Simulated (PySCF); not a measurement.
Isomers C6H9N3:

A. SMILES C=Cc1nn(C)nc1C
B. SMILES Cn1nncc1C1CC1
C. `Cn1ncc(C2CC2)n1`
D. `CCCc1ncncn1`
E. SMILES CCc1ncnc(C)n1

Spectrum 1. ¹³C{¹H} NMR (computed): δ 147.9 (C), 130.1 (CH), 34.8 (CH3), 14.9 (CH2), 8.3 (CH).

Spectrum 2. ¹³C{¹H} NMR (computed): δ 158.1 (C), 136.2 (CH), 41.6 (CH3), 13.6 (CH2), 10.3 (CH).

Spectrum 3. ¹³C{¹H} NMR (computed): δ 187.4 (C), 172.7 (CH), 47.5 (CH2), 30.8 (CH2), 18.0 (CH3).

Spectrum 4. ¹³C{¹H} NMR (computed): δ 187.7 (C), 183.3 (C), 172.4 (CH), 38.4 (CH2), 28.8 (CH3), 18.2 (CH3).

Spectrum 5. ¹³C{¹H} NMR (computed): δ 148.1 (C), 147.8 (C), 131.1 (CH), 122.0 (CH2), 41.5 (CH3), 12.0 (CH3).

[PySCF 2.14: σ from GIAO-PBE0/pcSseg-1; GFN2-xTB structure; equivalent nuclei averaged; relativity neglected; one conformer; in vacuum]

Referencing at the same level of theory: ¹³C (σ = 186.93 ppm) vs TMS. Shifts are as computed. Against solution values, carbons near 30 ppm lie about +3 ppm off and those near 130 ppm about +5 ppm. Of 1211 compounds with measured shifts, 218 miss one by over three times the rms of a fit or turn the order of signals round; such compounds aren't used in these exercises.

**Question.** Match each spectrum to its structure.

**Answer.** 1–B, 2–C, 3–D, 4–E, 5–A.

- Spectrum 1 (B): 5 ¹³C signals; δC 34.8 is a methyl carbon bonded to N; δC 14.9 is a three-membered-ring carbon.
- Spectrum 2 (C): 5 ¹³C signals; δC 41.6 is a methyl carbon bonded to N; δC 13.6 is a three-membered-ring carbon.
- Spectrum 3 (D): 5 ¹³C signals; δC 47.5 is an sp3 CH2 on an aromatic ring; δC 30.8 is an sp3 CH2.
- Spectrum 4 (E): 6 ¹³C signals; δC 38.4 is an sp3 CH2 on an aromatic ring; δC 28.8 is a methyl carbon on an aromatic ring.
- Spectrum 5 (A): 6 ¹³C signals; δC 131.1 is an alkene CH; δC 122.0 is a terminal =CH2 carbon.

Run times: 5 timed runs behind this (PBE0/pcSseg-1 NMR shielding; inputs of 18 atoms) needed 28 s to 1.8 min of wall time each (median 60 s), on one thread of various Arm Neoverse processors (where recorded). Some hosts were shared with other jobs.
